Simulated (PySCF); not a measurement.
**Ionisation energy along the 18-electron series**

Calculated with PySCF 2.14 and a two-component X2C-1e Hamiltonian (Gaussian nucleus, no Breit or QED terms), each ion in its own even-tempered basis scaled to its charge; GMP2 freezes 1s2 and drops the highest virtual spinors. Values in eV. NIST values: (m) measured, (s) semi-empirical, (t) theoretical.

```
  ion  configuration  GHF (spin-free)  GMP2 (spin-free)  GHF (screened spin-orbit)  GMP2 (screened spin-orbit)           NIST
Pb⁶⁴⁺           [Ar]           7531.4            7532.5                     7367.7                      7368.8  7362 ± 24 (t)
Po⁶⁶⁺           [Ar]           7993.6            7994.6                     7811.0                      7812.0  7810 ± 40 (t)
```

Fill in the row of Bi⁶⁵⁺.

configuration: [Ar]; GHF (spin-free): 7760.6; GMP2 (spin-free): 7761.8; GHF (screened spin-orbit): 7587.7; GMP2 (screened spin-orbit): 7588.8; NIST: 7580 ± 30 (t).
